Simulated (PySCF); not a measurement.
**Identify the compound**

An unknown has the formula C4H5N3O. Its calculated NMR data are:

$^{1}$H NMR (500 MHz, computed): δ 10.46 (s, 1H), 8.16 (s, 1H), 4.28 (s, 3H).

$^{13}$C{$^{1}$H} NMR (computed): δ 191.3, 154.6, 133.0, 36.3.

PySCF 2.14.0 with density-fitted response routines calculation with σ from GIAO-PBE0/pcSseg-1, spin–spin couplings from B3LYP/pcJ-1 (spin–dipole term only in couplings to heteroatoms) and GFN2-xTB structure; no solvent, equivalent nuclei averaged, a single conformation, non-relativistic Hamiltonian.

Scale: TMS for $^{1}$H (σ = 31.72 ppm) and $^{13}$C (σ = 186.93 ppm) (reference shieldings calculated alike).

Choose the structure that fits.
A. COc1nccnn1
B. Cn1cc(C=O)nn1
C. COc1ccnnn1
D. Cn1ncc(C=O)n1
E. COc1cnncn1

Answers

B. 

1. The formula gives 4 degrees of unsaturation (1 ring in the answer).
2. 4 carbon signals for 4 carbons: no two carbons are equivalent.
3. Carbon types of the structure: 1 × C, 2 × CH, 1 × CH3, which accounts for all hydrogens.
4. δC 191.3: aldehyde carbonyl carbon; low-lying n→π* states of the double bond to the heteroatom give a large paramagnetic term (-246 ppm).
5. δC 154.6: substituted aromatic carbon next to a ring nitrogen.
6. δC 133.0: aromatic CH next to a ring nitrogen.
7. δC 36.3: methyl carbon bonded to N; the inductive effect lowers its shielding.
8. δH 10.46: hydrogen on an aldehyde carbonyl carbon; deshielded by the polar, anisotropic C=O bond.

The others: COc1ccnnn1 has carbons computed at 169.3, 152.8, 110.8, 56.9; COc1cnncn1 has carbons computed at 169.5, 160.7, 147.8, 55.5; COc1nccnn1 has carbons computed at 171.0, 155.2, 150.7, 58.2; Cn1ncc(C=O)n1 has carbons computed at 189.2, 152.9, 140.7, 42.0.

Shifts are as computed. Against solution values, carbons near 30 ppm lie about +3 ppm off and those near 130 ppm about +5 ppm. Of 1211 compounds with measured shifts, 218 miss one by over three times the rms of a fit or turn the order of signals round; such compounds aren't used in these exercises.

Wall-clock times with 13 atoms in the input: PBE0/pcSseg-1 NMR shielding (5 runs), 17 to 56 s each; B3LYP/pcJ-1 indirect spin-spin coupling, 2.4 min. They ran on one thread of various Arm Neoverse and Intel Xeon processors (where recorded). This isn't a like-for-like benchmark. Some hosts were shared, so the times are rough.
